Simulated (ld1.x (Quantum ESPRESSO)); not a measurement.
**tellurium (Te): ultrasoft pseudisation with BLYP, fully relativistic reference atom.**

| Quantity | Value |
| --- | --- |
| Element | Te (Z = 52) |
| Generator | ld1.x (Quantum ESPRESSO) 7.5 |
| Type | ultrasoft |
| Functional | BLYP |
| Relativity | fully relativistic |
| Frozen core | [Kr] |
| Valence charge | 16 |
| Reference configuration | 4d10 5s2 5p2 (charge +2) |
| Partial waves | 5s (bound): rcut 1.15, rcutus 1.60 bohr; 5s channel at 1.9 Ry: rcut 1.15, rcutus 1.60 bohr; 5p (bound): rcut 1.75, rcutus 2.40 bohr; 5p channel at 2.75 Ry: rcut 1.75, rcutus 2.40 bohr; 4d (bound): rcut 1.25, rcutus 1.45 bohr; 4d channel at -4.15 Ry: rcut 1.25, rcutus 1.45 bohr; 4f channel at 0.05 Ry: rcut 1.35, rcutus 1.90 bohr; 4f channel at 1.45 Ry: rcut 1.35, rcutus 1.90 bohr |
| Local potential | all-electron potential smoothed inside 1.60 bohr (lloc = -1) |
| Core correction | Bessel-smoothed model core inside 0.70 bohr |
| Augmentation charge | built from norm-conserving waves at rcut, not smoothed further |

Open shells are filled in proportion to 2j + 1 (rel_dist='average').

Problem. Is a potential produced?

Solution. No. ld1.x (Quantum ESPRESSO) 7.5 stopped with "compute_chi: chi too large beyond r_c": the function χ = (ε − T − V_loc)φ does not vanish beyond the cutoff radius.

Time and hardware: the calculation behind this lasted 0.13 s of wall time on one thread (processor not recorded).
